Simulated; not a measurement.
Consider the formal exchange of groups at a B–C bond: `CCB(Cl)Cl` + `F[SiH](F)F` → `F[Si](F)(F)B(Cl)Cl` + `CC`.

Isolated molecules relaxed with PBE0-D4/def2-TZVP; ΔE leaves out vibrations. CBS: MP2 limit from def2 TZ/QZ plus the TZ coupled-cluster correction, frozen cores. This one scheme is used for every species. DFT in def2-TZVPP. HSE06 is defined as in plane-wave codes. One conformer a species, not always the lowest.

```json
{"level": "PBE-D4", "ΔE (kJ/mol)": "21.2", "difference from CCSD(T)/CBS": "-15.5"}
{"level": "r2SCANh-D4", "ΔE (kJ/mol)": "32.9", "difference from CCSD(T)/CBS": "-3.8"}
{"level": "r2SCAN0-D4", "ΔE (kJ/mol)": "35.2", "difference from CCSD(T)/CBS": "-1.5"}
{"level": "BLYP", "ΔE (kJ/mol)": "22.0", "difference from CCSD(T)/CBS": "-14.7"}
{"level": "HSE06", "ΔE (kJ/mol)": "28.9", "difference from CCSD(T)/CBS": "-7.8"}
{"level": "BHLYP", "ΔE (kJ/mol)": "35.5", "difference from CCSD(T)/CBS": "-1.2"}
{"level": "HF/def2-SVP", "ΔE (kJ/mol)": "42.4", "difference from CCSD(T)/CBS": "5.7"}
{"level": "MP2/def2-SVP", "ΔE (kJ/mol)": "41.2", "difference from CCSD(T)/CBS": "4.5"}
{"level": "MP2/def2-TZVPP", "ΔE (kJ/mol)": "43.3", "difference from CCSD(T)/CBS": "6.6"}
{"level": "MP2/def2-QZVPP", "ΔE (kJ/mol)": "43.8", "difference from CCSD(T)/CBS": "7.1"}
{"level": "CCSD(T)/CBS", "ΔE (kJ/mol)": "36.7", "difference from CCSD(T)/CBS": "0"}
```

Largest T1 diagnostic among the species: 0.013.

From BLYP to BHLYP (50 % exact exchange), in def2-TZVPP and without D4, ΔE moves by +13.5 kJ/mol. Leaving LDA and LC-ωPBE aside and taking each functional with its dispersion term where it has one, the values, not all of them listed here, spread over 17.8 kJ/mol, from revPBE-D4 to PBE-QIDH. LDA lies +9.9 kJ/mol from PBE without D4.

CCSD(T)/CBS has its own doubt, a few kJ/mol and more with outer-core shells, so smaller differences from it don't rank the levels.

Wall times of runs on species here (5 to 10 atoms): revPBE-D4/def2-TZVPP single point (4 runs), 0.6 to 2.9 s each on 2 to 4 threads; LC-wPBE/def2-TZVPP single point, 2.5 s on 4 threads; MP2/def2-QZVPP single point (2 runs), 6.5 to 33 s each on 2 to 4 threads; CCSD(T)/def2-QZVPP single point (2 runs), 14 s to 4.8 min each on 2 threads, plus one NVIDIA H100 GPU for one of the runs. They ran on AMD EPYC 7R13 or Arm Neoverse V1 (where recorded). Some hosts and some GPUs were shared with other jobs. The program was a development build.
